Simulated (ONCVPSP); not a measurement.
**Os: ONCV pseudisation with PBE, scalar-relativistic reference atom.**

ONCVPSP 4.0.1 input, shortened (lines: element, Z, core and valence counts, functional; n l f; lmax; l rc ep ncon nbas qcut; lloc lpopt rc5 dvloc0; l nproj debl; icmod fcfact rcfact), PBE, scalar-relativistic:

```
  Os 76.00    9    4        4      upf
    1    0    2.00
    2    0    2.00
    2    1    6.00
    3    0    2.00
    3    1    6.00
    3    2   10.00
    4    0    2.00
    4    1    6.00
    4    2   10.00
    4    3   14.00
    5    0    2.00
    5    1    6.00
    5    2    6.00
    3
    0    1.35    0.00    4    8    8.20
    1    1.90    0.00    4    7    9.00
    2    1.70    0.00    4    7    6.60
    3    0.95    0.00    5    9   19.40
    3    5    0.95    0.00
    0    1    3.00
    1    2    1.50
    2    2    4.00
    3    0    2.60
    2    0.55    1.05
```

In the p channel the program set the typed energies aside and used -2.500, 0.250 Ha.

All-electron outer shells of the reference configuration (PBE, scalar-relativistic, ld1.x):

```tsv
shell	level (eV)	outermost node (bohr)	outermost maximum (bohr)
5s	-108.71	0.51	0.91
4f	-69.12	–	0.40
5p	-68.03	0.55	1.03
5d	-22.92	0.60	1.34
```

Question: Does the generator finish with these settings?

Answer: Yes, a potential is produced and its reference levels are reproduced.

Question: Estimate the cutoffs (Ha) at which the residual kinetic energy of the hardest occupied pseudo-wave falls to 1 and 0.1 mHa per electron.

Answer: 168 Ha and 182 Ha.

Question: Does the potential have ghost states?

Answer: Ghosts flagged at negative energy: s at -1133.5 eV, p at -379.8 eV; GHOST(+) flagged for d at 88.4 eV. A true bound ghost makes a file unfit for plane-wave use.

Question: Which valence shell sets the plane-wave cutoff?

Answer: 4f: 168 Ha for 1 mHa per electron, against 28 Ha for 5s.

Its largest configuration-test error is -5.5 meV (4f14 5s2 5p6 5d5). 3 of 4 tests not solved or not reliable.

Time and hardware: the ONCVPSP run behind this took 3 s of wall time on one thread (processor not recorded).
